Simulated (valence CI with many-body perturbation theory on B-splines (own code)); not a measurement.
Hyperfine factors and g values of Bh34+

Computed by relativistic CI+MBPT: five valence electrons over a frozen Dirac-Fock core [Xe] 4f14, radial functions for each j: 7 s, 7 p, 8 d, 6 f, 4 g, 1 h, with the one-electron correlation potential Σ1 (screened to all orders), the two-electron term Σ2, the three-electron term Σ3, Breit, model QED; selected single and double excitations, second order for the rest, scaled by the run's own slope (own B-spline code, finite nucleus).

No measured spectrum was set against this ion. As an estimate, large intervals hold to a few tenths of a per cent, small ones and those within an open d or f shell to about a per cent. Excitations out of the core, of the other parity, are not computed and may begin above about 117 eV (a cautious bound); beyond it only levels of the ground parity were kept, without lifetimes.

A/g_I is the dipole constant over the nuclear g factor μ/I (μ in nuclear magnetons, uniformly magnetised nucleus), B/Q the quadrupole constant per barn. Both hold the static response of the core; the bare values leave it out. Large factors of s and p1/2 electrons are usually good to 5 to 10 %; those of open d and f shells near neutrality can be off by tens of per cent, and small factors of p3/2, d and f electrons come from cancelling terms and can be off by a factor of two or in sign, in half-filled shells by more. B is blank for J = 1/2, where it vanishes, and for nearly pure S terms. Energies count from the lowest level.

Levels are named by their leading jj configuration (3d3/2^4 stands for four electrons in 3d with j = 3/2), which in mixed levels can hold well under half, so a name can repeat and another be missing. Letters in brackets count levels of one name in rising energy.

```csv
Level,E (cm⁻¹),g,A/g_I (MHz),A/g_I bare,B/Q (MHz/b),B/Q bare
(5d3/2^4 5d5/2) J=5/2,0,1.254,6770,9950,22500,19900
(5d3/2^3 5d5/2^2) J=5/2 [a],203770,1.335,1740,5220,6870,5860
(5d3/2^3 5d5/2^2) J=7/2 [a],231370,1.175,9090,11300,28300,25800
(5d3/2^3 5d5/2^2) J=3/2 [a],235080,1.136,13000,15400,20900,19100
(5d3/2^3 5d5/2^2) J=11/2,238440,1.100,13600,15400,-5040,-5450
(5d3/2^3 5d5/2^2) J=9/2,248790,1.136,11600,13600,26100,23700
(5d3/2^3 5d5/2^2) J=5/2 [b],256860,1.126,12200,14200,-2140,-1790
(5d3/2^3 5d5/2^2) J=1/2,265920,1.736,-15800,-8900,,
(5d3/2^3 5d5/2^2) J=7/2 [b],266690,1.063,15600,17200,-31400,-28800
(5d3/2^3 5d5/2^2) J=3/2 [b],308650,0.806,27900,27500,-29200,-26800
(5d3/2^2 5d5/2^3) J=5/2 [a],432480,1.340,-45.8,3050,1020,939
(5d3/2^2 5d5/2^3) J=7/2 [a],454130,1.215,7210,9690,-499,-458
(5d3/2^2 5d5/2^3) J=11/2,458780,1.098,13200,14900,198,202
(5d3/2^2 5d5/2^3) J=9/2 [a],461680,1.148,10700,12700,-1870,-1720
(5d3/2^2 5d5/2^3) J=1/2 [a],469390,0.433,48800,46300,,
(5d3/2^2 5d5/2^3) J=13/2,473910,1.074,14600,16200,-34.1,-5.46
(5d3/2^2 5d5/2^3) J=3/2 [a],475470,1.166,10100,12400,-28.0,-105
(5d3/2^2 5d5/2^3) J=5/2 [b],477050,1.020,17300,18500,-2090,-1820
(5d3/2^2 5d5/2^3) J=9/2 [b],492750,1.109,12800,14500,562,529
(5d3/2^2 5d5/2^3) J=7/2 [b],496760,0.989,19100,20100,-739,-631
(5d3/2^2 5d5/2^3) J=5/2 [c],499380,1.057,15400,16900,1570,1350
(5d3/2^2 5d5/2^3) J=3/2 [b],500000,0.870,25100,25200,1830,1750
(5d3/2^2 5d5/2^3) J=1/2 [b],514240,1.748,-19600,-13300,,
(5d3/2^2 5d5/2^3) J=7/2 [c],517270,1.034,16800,18100,385,319
(5d3/2^2 5d5/2^3) J=9/2 [c],536870,1.106,12900,14700,5040,4750
(5d3/2^2 5d5/2^3) J=3/2 [c],567320,1.185,8910,11200,-4190,-3890
(5d3/2^2 5d5/2^3) J=5/2 [d],579100,1.183,8970,11300,3840,3640
(5d3/2 5d5/2^4) J=5/2 [a],688730,1.260,3670,6100,-8270,-7210
(5d3/2 5d5/2^4) J=7/2 [a],711390,1.188,8720,11000,-30300,-27700
(5d3/2 5d5/2^4) J=3/2 [a],716510,1.024,15600,16400,-21600,-19700
(5d3/2 5d5/2^4) J=11/2,718720,1.079,14100,15600,4780,5240
(5d3/2 5d5/2^4) J=9/2,731520,1.121,11900,13700,-29700,-27000
(5d3/2 5d5/2^4) J=5/2 [b],741440,1.114,12300,14100,4380,3940
(5d3/2 5d5/2^4) J=7/2 [b],748590,1.026,16600,17700,34300,31400
(5d3/2 5d5/2^4) J=1/2,760760,1.406,-8570,-6520,,
(5d3/2 5d5/2^4) J=3/2 [b],800760,0.855,26900,27200,32400,29700
(5d5/2^5) J=5/2,964310,1.166,8830,10700,-27900,-25100
(5d3/2^4 6s) J=1/2,1844800,2.126,1510000,1430000,,
```

Cost: the run behind this needed 13 min on one thread of Intel Xeon at 2.3 GHz. The host was shared, so the time is rough.
